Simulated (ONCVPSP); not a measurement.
# americium (Am) ONCV: all-electron and pseudo phase curves

| Quantity | Value |
| --- | --- |
| Element | Am |
| Generator | ONCVPSP 4.0.1 |
| Type | optimised norm-conserving Vanderbilt (ONCV) |
| Functional | PBEsol |
| Relativity | scalar-relativistic |
| Frozen core | [Xe] 4f14 5d10 5f7 |
| Valence charge | 10 |
| Reference configuration | 6s2 6p6 7s1.75 7p0.25 |
| Partial waves | 6s+7s: rc 2.30 bohr, ncon 4, nbas 7, qcut 5.8 1/bohr, 2 projectors; 6p+7p: rc 2.50 bohr, ncon 3, nbas 6, qcut 5.3 1/bohr, 2 projectors; d scattering state at 0.47 Ha: rc 2.60 bohr, ncon 5, nbas 9, qcut 3.9 1/bohr, 2 projectors, debl 2.1 Ha |
| Local potential | polynomial inside 1.85 bohr (lpopt 5, dvloc0 0 Ha) |
| Core correction | polynomial model core, fcfact 0.25 |

In the d channel the program set the typed energies aside and used 0.050, 2.150 Ha.

The phase is arctan(r·R′/R) of the radial function R(r), unwrapped; energies in Ha, scanned from -3 to 5 Ha. A pole is an energy at which the radial function vanishes at the test radius. The pseudo phase is shifted by a multiple of π to meet the all-electron one at the reference energy, and phase errors are pseudo minus all-electron; the curves can meet again beyond the range given. Levels narrower than the energy grid can be missing from the lists of poles.

**Question.** For each channel, where are the poles, and over which energies does the pseudopotential scatter like the atom?

**Answer.**

```csv
channel,radius (bohr),reference energy (Ha),"poles, all-electron","poles, pseudo",unbroken range about the reference energy with phases within 0.05 rad,phase error 1 Ha above the reference energy (rad)
s,2.34,-0.15,"-1.71, 3.31","-1.71, 3.16, 4.40",below 3.7,-0.001
p,2.54,-0.04,"-0.56, 3.65","-0.56, 3.36",below 3.8,-0.007
d,2.64,0.05,"0.81, 4.91","0.80, 4.72",the whole range,-0.000
```

Note: no bound ghost flagged; GHOST(+) flagged for s at 112.8 eV.

Phases in the d channel:

```tsv
E (Ha)	all-electron	pseudo
-2.98	1.379	1.379
-2.54	1.357	1.357
-2.10	1.327	1.327
-1.66	1.282	1.281
-1.22	1.200	1.200
-0.78	1.007	1.006
-0.34	0.188	0.188
0.10	-1.159	-1.159
0.54	-1.480	-1.481
0.98	-1.619	-1.619
1.42	-1.740	-1.740
1.86	-1.946	-1.946
2.30	-2.793	-2.794
2.74	-4.183	-4.186
3.18	-4.477	-4.480
3.62	-4.582	-4.587
4.06	-4.641	-4.647
4.50	-4.681	-4.692
4.94	-4.715	-4.734
```

The phases are scanned on a grid, which can step over a narrow ghost, so a range of agreement may be shorter than given.

Run time: the ONCVPSP run behind this took 6.1 s of wall time on one thread (processor not recorded).
